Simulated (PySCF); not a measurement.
Compound: (OMe)2Al-S-SiH3, C₂H₉AlO₂SSi.
Structure used (PBE0-D3(BJ)/def2-SVP), in Å, numbered top down from 1:
```xyz
16
C2H9AlO2SSi angstrom
Al     0.2381   -0.1719    0.3635
O      1.0460   -1.6112    0.6881
C      2.1244   -2.1146    1.4026
O     -0.9550   -0.0539   -0.8172
C     -1.6589   -0.7934   -1.7579
S      0.6555    1.6791    1.4148
Si    -0.5913    2.9590    0.2054
H      1.7849   -2.8313    2.1715
H      2.8151   -2.6543    0.7305
H      2.7055   -1.3264    1.9157
H     -1.3105   -1.8397   -1.8251
H     -2.7349   -0.8121   -1.5106
H     -1.5579   -0.3391   -2.7588
H     -0.2148    2.9003   -1.2363
H     -0.3426    4.3394    0.7159
H     -2.0378    2.6362    0.3644
```

The closed-shell ground state was solved at several levels (PySCF, density fitting, gas phase, non-relativistic).

```tsv
level	basis functions	HOMO (eV)	LUMO (eV)	gap (eV)	dipole (D)
PBE0/pcSseg-1 (pcSseg-2 on Al)	204	-7.50	-0.38	7.12	1.82
PBE/pcSseg-1 (pcSseg-2 on Al)	204	-6.27	-1.25	5.02	1.80
B3LYP/pcSseg-1 (pcSseg-2 on Al)	204	-7.22	-0.60	6.62	1.81
```

(1) What might CAM-B3LYP/def2-SVPD (233 basis functions) give for the same quantities?

(2) Over all these levels, which gives the widest orbital gap and which the narrowest?

(3) In the pcSseg-1 (pcSseg-2 on Al) basis, how does the gap go with the fixed share of exact exchange?

(4) How far do the dipole and the HOMO energy spread over the levels?

Answers

(1) HOMO -8.78 eV, LUMO 0.07 eV, gap 8.85 eV, dipole 1.54 D.

(2) CAM-B3LYP/def2-SVPD (range-separated hybrid) has the widest, 8.85 eV, and PBE/pcSseg-1 (pcSseg-2 on Al) (GGA) the narrowest, 5.02 eV. Functional and basis both differ between the two, so the spread mixes both effects.

(3) PBE (0 %) 5.02 eV; B3LYP (20 %) 6.62 eV; PBE0 (25 %) 7.12 eV. Each rise in the share widens the gap here.

(4) The dipole runs from 1.54 to 1.82 D (mean 1.74 D) and the HOMO from -8.78 to -6.27 eV.

One conformer stands for the species.

Wall times with 16 atoms in the input: B3LYP/pcSseg-1 Al:pcSseg-2 NMR shielding, 26 s; PBE/pcSseg-1 Al:pcSseg-2 NMR shielding, 37 s; PBE0/pcSseg-1 Al:pcSseg-2 NMR shielding, 40 s; TDDFT CAM-B3LYP/def2-SVPD, 82 s. They ran on one thread of Arm Neoverse V1. This isn't a like-for-like benchmark. The hosts were shared with other jobs, which can slow a run.
